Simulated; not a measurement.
Ideal-gas functions of FGeH5OSi, SMILES `[OH][GeH]([F])[SiH3]` at 800 K and 1 bar, from a frequency run at PBE0-D4/def2-TZVP.

Molar mass 140.73 g/mol, point group C1 (symmetry number 1), electronic degeneracy 1, moments of inertia 96.716, 202.862, 255.995 u Å². Harmonic wavenumbers (cm⁻¹, unscaled): 72, 117, 157, 205, 272, 359, 501, 513, 672, 701, 727, 745, 864, 928, 932, 935, 2124, 2233, 2247, 2256, 3888.

Use S(trans) = R[1.5 ln M + 2.5 ln T − 1.1517]; rotational temperatures θ = 24.2544 K / I; S(rot) = R[ln(√π/σ · √(T³/θAθBθC)) + 1.5]; for each mode x = 1.438777 ν̃/T, S = R[x/(eˣ − 1) − ln(1 − e⁻ˣ)] and H = RT x/(eˣ − 1); 1 cm⁻¹ = 0.0119627 kJ/mol; R = 8.31446 J/(mol·K).

Problem. By hand: the entropy, in J/(mol·K).

Solution. Translation 191.1. Rotation: θ = 0.2508, 0.1196, 0.0947 K, giving 125.0. Vibration, mode by mode: 25.32, 21.29, 18.86, 16.66, 14.34, 12.09, 9.46, 9.27, 7.23, 6.92, 6.65, 6.48, 5.44, 4.96, 4.93, 4.91, 0.90, 0.76, 0.75, 0.74, 0.06, in all 178.0. Electronic 0.0. Sum 494.1 J/(mol·K).

Problem. By hand: H − E and G − E in kJ/mol, counted from the electronic energy.

Solution. Zero-point energy ½ × 21448 × 0.0119627 = 128.3; thermal vibration 67.2; translation, rotation and pV give 4 RT = 26.6. H − E = 222.1 kJ/mol, and G − E = 222.1 − 800 × 494.1/1000 = -173.2 kJ/mol.

Vibration gives 36 % of the entropy, 46.6 J/(mol·K) of it from the modes under 150 cm⁻¹: soft modes count most, and the harmonic formula is weakest for them. The sum counts one conformer and one mirror image; others add a mixing term.

Wall times of runs on this molecule (9 atoms): PBE0-D4/def2-TZVP relaxation, 30 s; PBE0-D4/def2-TZVP vibrational analysis, 94 s. They ran on 4 threads of Arm Neoverse V1. The hosts were shared, so the times are rough. The program was a development build.
